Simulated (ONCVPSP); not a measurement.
Cutoff test, holmium (Ho), ONCV

holmium (Ho), optimised norm-conserving Vanderbilt (ONCV), made with ONCVPSP 4.0.1 (revPBE, scalar-relativistic). Core [Kr] 4d10, reference 4f11 5s2 5p6 6s1.5 6p0.5. Waves: 5s+6s: rc 1.90 bohr, ncon 4, nbas 8, qcut 6.9 1/bohr, 2 projectors; 5p+6p: rc 2.30 bohr, ncon 3, nbas 7, qcut 6.4 1/bohr, 2 projectors; d scattering state at 0.12 Ha: rc 2.50 bohr, ncon 3, nbas 7, qcut 3.8 1/bohr, 2 projectors, debl 2.4 Ha; 4f: rc 1.20 bohr, ncon 3, nbas 8, qcut 12.7 1/bohr, 2 projectors, debl 1.5 Ha. Local part: polynomial inside 1.10 bohr (lpopt 5, dvloc0 6 Ha). Core correction: Teter function, fcfact 2.5, rcfact 1.4.

In the d channel the program set the typed energies aside and used 0.050, 2.450 Ha.

Problem. For each optimised wave give the share of its norm inside rc, the residual kinetic energy above qcut (Ha) and the cutoffs (Ha) for errors of 10, 1, 0.1 and 0.01 mHa per electron.

Solution.

```tsv
wave	norm inside rc	residual KE	10 mHa	1 mHa	0.1 mHa	0.01 mHa
5s	0.916	7.3e-07	12.3	16.0	18.9	21.4
6s	0.040	3.4e-07	8.5	13.8	17.6	20.4
5p	0.913	6.0e-08	5.9	7.6	9.6	15.2
6p	0.024	2.5e-08	3.5	5.6	7.3	12.6
d projector 1	0.082	1.7e-04	3.7	5.8	7.9	29.4
d projector 2	0.150	1.4e-02	7.6	16.0	38.2	54.9
4f	0.817	2.2e-04	66.3	74.3	156.6	not reached
f projector 2	0.080	1.1e-04	62.9	72.7	82.0	176.2
```

The occupied waves need 74 Ha and 157 Ha for 1 and 0.1 mHa. Note: no bound ghost flagged; GHOST(+) flagged for s at 101.2 eV. Tests left out (the all-electron energies of this program are off by 10 to 40 meV for near-neutral 4f atoms).

Time and hardware: the ONCVPSP run behind this took 12 s on one thread (processor not recorded).
